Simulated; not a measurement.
Kinetic energies: the exact non-interacting value of the Kohn-Sham orbitals and orbital-free approximations, in hartree. Species: Rh4+ [Kr] 4d5; N4+ [He] 2s1. Calculated with a radial shooting solver on a logarithmic mesh with Libxc functionals: non-relativistic Kohn-Sham, LDA (Slater exchange, Perdew-Wang correlation), spin-polarised, spherical densities, point nucleus. Every spin shell is full or empty, so the densities are truly spherical. Functionals are evaluated on that one density, not self-consistently.

| functional | Rh4+ | N4+ |
|---|---|---|
| exact | 4676.62 | 47.7732 |
| Thomas-Fermi | 4421.3 | 43.021 |
| TF + vW/9 | 4645.1 | 48.015 |
| TF + vW/5 | 4824.0 | 52.010 |
| LC94 | 4680.2 | 47.923 |
| Pearson | 4632.3 | 45.874 |
| LKT | 5612.5 | 74.312 |
| DePristo-Kress | 4673.3 | 47.718 |
| Ernzerhof | 4659.1 | 49.348 |

Cost: of two timed runs behind this, the shorter took 0.11 s of wall time and the longer 0.27 s, on one thread (processor not recorded).
